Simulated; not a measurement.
Reaction (redistribution): `[OH][Zn][O][SiH3]` + `O=C[SiH2][SiH2][AlH2]` → `O=C[SiH2][Zn][OH]` + `[AlH2][SiH2]O[SiH3]`

Calculated with an electronic-structure code (gas phase, PBE0-D4/def2-TZVP geometries, no zero-point term in ΔE). CCSD(T)/CBS is the MP2 limit (def2-TZVPP, def2-QZVPP) plus CCSD(T) − MP2 in def2-TZVPP, frozen cores. DFT in def2-TZVPP. Scalar relativity is left out up to krypton. Each species was taken in one conformer, which may not be the lowest.

Task: Is it downhill or uphill in electronic energy at CCSD(T)/CBS, and by how much? (Best estimate.)

Result: Computed: Downhill: ΔE = -13.8 kcal/mol.

Task: What do these levels give: r2SCAN-D4, PBE0-D4, r2SCAN, SCS-MP2/def2-TZVPP, SCS-MP2/def2-QZVPP, MP2/CBS(def2)? (An estimate is asked.)

Result: the program gave: r2SCAN-D4 -13.1, PBE0-D4 -13.7, r2SCAN -13.1, SCS-MP2/def2-TZVPP -13.9, SCS-MP2/def2-QZVPP -14.0, MP2/CBS(def2) -13.7 kcal/mol.

Largest T1 diagnostic among the species: 0.017.

From PBE to PBE0 (25 % exact exchange), in def2-TZVPP and without D4, ΔE moves by −1.1 kcal/mol. In def2-TZVPP, CCSD(T) changes the Hartree–Fock value by +4.9 kcal/mol (the triples alone add +0.8 kcal/mol) and MP2 by +5.0 kcal/mol.

Wall times of runs on species here (8 to 12 atoms): PBE0-D4/def2-TZVPP single point (4 runs), 2 to 4.4 s each; CCSD(T)/def2-TZVPP single point (2 runs), 80 s to 3.5 min each. They ran on 4 threads of Arm Neoverse V1 or Arm Neoverse V2. The hosts were shared, and the program was a development build.
